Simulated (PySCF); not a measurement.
Gas-phase reaction: 4 Ga(CH3)2Cl + 2 CCl4 = 2 Ga2H6 + 3 t-C2H2Cl2 + 2 CH3CCl3

Energies from PySCF, thermal terms from the rigid-rotor harmonic-oscillator model, ideal gas at 1 bar. † marks an energy on the PBE0/def2-TZVP geometry and frequencies. MP2 freezes the core. All species are closed-shell singlets. Ga: all electrons, no relativistic terms. Ga(CH3)2Cl, Ga2H6: computed as isolated molecules; such fragments, hydroxides, amides, oligomers or adducts are transient or little studied in the gas. MP2 isn't extrapolated to the basis-set limit.

ωB97X-V/def2-TZVP† gives ΔH°(298 K) = 992 kJ.

Question: What do ωB97M-V/def2-TZVP†, MP2/def2-SVP†, PBE0/def2-QZVP† give?

Answer: ωB97M-V/def2-TZVP†: 992 kJ; MP2/def2-SVP†: 1019 kJ; PBE0/def2-QZVP†: 984 kJ. For scale, ΔH°(298 K) is 992 kJ at this level, 992 kJ at ωB97M-V/def2-TZVP†, and runs from 907 to 1050 kJ over the 18 levels computed.
